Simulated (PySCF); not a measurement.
In(Cl)2(OH)(SH2) (Cl2H3InOS), SMILES S.[In]([Cl])([OH])[Cl] (of its parts, which are bonded in the computed structure), neutral, multiplicity 1.

Coordinates come from a B3LYP-D3(BJ)/def2-SVP optimisation. The structure was generated by enumeration; whether it is a known compound was not checked. The def2 effective core potentials stand for the cores of In; spin–orbit coupling is left out. Other conformers were not sampled.

Two levels are set side by side: PBE/def2-TZVP (PySCF) and ωB97X/def2-TZVP (PySCF). Same geometry, gas phase. Differences are taken from unrounded values.

```json
[
 {"quantity": "orbital gap (eV)", "ωB97X": "11.06"},
 {"quantity": "highest occupied level (eV)", "ωB97X": "-11.20"},
 {"quantity": "lowest empty level (eV)", "ωB97X": "-0.14"},
 {"quantity": "dipole moment (D)", "ωB97X": "3.27"},
 {"quantity": "mean polarisability (bohr³)", "ωB97X": "83.1"}
]
```

What does PBE give, and how far is it from ωB97X? (An estimate is asked for; the answer gives what the named calculation found.)


```tsv
quantity	PBE	PBE minus ωB97X
orbital gap (eV)	4.03	-7.03
highest occupied level (eV)	-7.02	4.18
lowest empty level (eV)	-2.99	-2.85
dipole moment (D)	3.32	0.05
mean polarisability (bohr³)	89.6	6.5
```

Without exact exchange PBE keeps part of each electron's self-repulsion, which lifts occupied levels and narrows the gap. Loosely held outer electrons make PBE densities more polarisable. Differences between two approximate levels are no errors against the true value.

Rough cost on one machine, each run with all the roots and properties that it gave: ωB97X against PBE within a factor of 2.
